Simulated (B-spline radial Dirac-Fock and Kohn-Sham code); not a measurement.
**Elastic scattering of 127 eV positrons by neutral hassium**

Method: relativistic (Dirac) partial waves in the static field of the Dirac-Fock atom, without polarisation or absorption potentials. Computed with a B-spline atomic structure program. Below a few hundred eV the neglected polarisation potential matters, most of all at small angles.

```
θ (°)  dσ/dΩ (a₀²/sr)
    0            66.7
    1            66.4
    2            65.4
    3            63.7
    5            58.8
    7            52.3
   10            41.0
   15            23.8
   20            12.5
   25            6.64
   30            3.93
   40            1.97
   50            1.22
   60           0.821
   70           0.588
   80           0.446
   90           0.353
  100           0.291
  110           0.247
  120           0.216
  130           0.193
  140           0.177
  150           0.165
  160           0.157
  170           0.153
  180           0.152
```

The total elastic cross section is 21.7 a₀², the first transport cross section 4.80 a₀² and the second, weighted with (3/2) sin²θ, 8.00 a₀². The mean deflection is ⟨1 − cos θ⟩ = 0.221, and 6.6 % of the collisions scatter beyond 90°.
